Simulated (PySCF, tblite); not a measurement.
Isomers of C3H9FSSi, one GFN2-xTB conformer each. Single-point energies are computed at PBE0/pcSseg-1 (PySCF, gas phase, no added dispersion term), electronic only.

Task: Rank them by PBE0/pcSseg-1 energy, lowest first (kcal/mol).
A. `[CH3:1][CH:2]([CH3:3])[Si@@H:4]([F:5])[SH:6]` with C1–C2–Si4–F5 -173°, C2–Si4–S6–H -149°
B. `[F:1][CH2:2][SiH2:3][CH2:4][CH2:5][SH:6]` with F1–C2–Si3–C4 64°, C2–Si3–C4–C5 -61°, Si3–C4–C5–S6 178°, C4–C5–S6–H 64°
C. `[CH3:1][Si:2]([CH3:3])([SH:4])[CH2:5][F:6]` with C1–Si2–S4–H -62°, C1–Si2–C5–F6 63°
D. `[F:1][CH2:2][CH2:3][CH2:4][S:5][SiH3:6]` with F1–C2–C3–C4 -66°, C2–C3–C4–S5 -178°, C3–C4–S5–Si6 -75°
E. `[F:1][CH2:2][S:3][CH2:4][CH2:5][SiH3:6]` with F1–C2–S3–C4 -79°, C2–S3–C4–C5 68°, S3–C4–C5–Si6 51°
F. `[CH3:1][S:2][C@:3]([CH3:4])([F:5])[SiH3:6]` with C1–S2–C3–C4 63°
G. `[CH3:1][CH2:2][Si@@H:3]([F:4])[S:5][CH3:6]` with C1–C2–Si3–F4 63°, C2–Si3–S5–C6 -166°

Result: A (0.0), G (1.4), C (31.3), D (56.7), B (70.1), E (73.5), F (73.9).

As drawn, the lowest has an S–H bond and an Si–F bond, which the highest lacks. Neighbours under 2.5 kcal/mol apart (CC(C)[Si@@H](F)S and CC[Si@@H](F)SC; FCSCC[SiH3] and CS[C@](C)(F)[SiH3]) can change places with a better method, another conformer or zero-point energy. GFN2-xTB itself gives, in the same order: 0.0, 5.5, 52.3, 36.2, 66.8, 62.8, 61.4. Both levels put the same isomer lowest; measured from each level's own lowest isomer, the values differ by up to 21.0 kcal/mol (C[Si](C)(S)CF: 52.3 against 31.3).

Task: Which frontier levels, dipoles and rotational constants go with these structures?

Result: 
```csv
SMILES,"HOMO (eV, PBE0/pcSseg-1)",LUMO (eV),dipole (D),"A, B, C (MHz)"
CC(C)[Si@@H](F)S,-7.53,0.19,1.45,"3016, 1606, 1124"
CC[Si@@H](F)SC,-7.02,0.33,0.97,"4650, 1251, 1054"
C[Si](C)(S)CF,-7.31,0.56,1.62,"2593, 1414, 1318"
FCCCS[SiH3],-6.87,0.20,1.23,"4117, 999.1, 879.1"
FC[SiH2]CCS,-6.74,0.45,2.76,"3872, 969.6, 817.0"
FCSCC[SiH3],-7.07,0.79,2.18,"2994, 1507, 1269"
CS[C@](C)(F)[SiH3],-6.64,0.38,1.52,"3387, 1586, 1407"
```

Task: What happens when harmonic zero-point energies from GFN2-xTB frequencies are added?

Result: 
| SMILES | ZPE (kcal/mol) | electronic (kcal/mol) | with ZPE (kcal/mol) |
| --- | --- | --- | --- |
| CC(C)[Si@@H](F)S | 71.0 | 0.0 | 0.0 |
| CC[Si@@H](F)SC | 72.1 | 1.4 | 2.5 |
| C[Si](C)(S)CF | 70.0 | 31.3 | 30.2 |
| FCCCS[SiH3] | 69.6 | 56.7 | 55.2 |
| FC[SiH2]CCS | 68.2 | 70.1 | 67.3 |
| FCSCC[SiH3] | 68.5 | 73.5 | 70.9 |
| CS[C@](C)(F)[SiH3] | 67.5 | 73.9 | 70.4 |

The zero-point energies span 4.6 kcal/mol. The lowest isomer stays, but the order above it changes.

Wall-clock times with 15 atoms in the input: PBE0/pcSseg-1 NMR shielding in PySCF (7 runs), 25 to 45 s each. They ran on one thread of various Arm Neoverse and Intel Xeon processors. The hosts were shared, so the times are rough.
